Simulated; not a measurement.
```yaml
crystal:
  periodic: [false, false, false]
  atoms:
    - {symbol: C, position_ang: [-0.453541, -0.964409, 1.573971]}
    - {symbol: S, position_ang: [-0.187563, -1.369488, 0.609780]}
    - {symbol: Mg, position_ang: [0.421271, -0.418694, -0.180508]}
    - {symbol: S, position_ang: [1.247940, 0.533431, -0.914886]}
    - {symbol: C, position_ang: [0.234726, 1.162205, -1.717451]}
    - {symbol: H, position_ang: [0.164622, -0.658137, 1.848368]}
    - {symbol: H, position_ang: [-0.661250, -1.294354, 2.285735]}
    - {symbol: H, position_ang: [-0.780549, -0.301148, 1.456899]}
    - {symbol: H, position_ang: [-0.246348, 1.273640, -1.116453]}
    - {symbol: H, position_ang: [0.551628, 1.712663, -2.175545]}
    - {symbol: H, position_ang: [-0.105882, 0.639575, -1.867490]}
basis:
  gaussian: {orbitals: def2-TZVPD}
hamiltonian: {xc: {name: BHLYP}, dispersion: d4}
scf: {lower_state_search: full}
```

```sh
$ dft run in.yaml --threads 4 --pin off --events-out ev --progress --plain --max-ram 10444MiB
```

Shortened log:

```
Functional definition: BHLYP
1780 factors; their error is unknown
mean field evaluation 1: about -29180.7700 eV, gradient 1.2e2 eV
mean field evaluation 2: about -29183.8370 eV, gradient 1.0e2 eV
mean field evaluation 4: about -29203.3432 eV, gradient 4.2e0 eV
mean field evaluation 8: about -29203.3723 eV, gradient 8.0e-2 eV
mean field evaluation 16: about -29203.5901 eV, gradient 2.9e-4 eV
mean field -29203.59010016 eV, -1073.2121412764 hartree, gradient 1.7e-5 eV, S^2 0.000000; 0 other end points of the search recorded, 0 dependent functions left out
reference -29203.59030716 eV, -1073.2121488836 hartree; 31, 31 occupied and 224, 224 virtual orbitals, 1780 factors
Total energy: -29204.00494741 eV, -1073.2273866317 hartree
```

Question: What is wrong with this run?

Answer: The geometry is squeezed to about two thirds of its size. The run converged. The result belongs to that input, not to the molecule as meant.
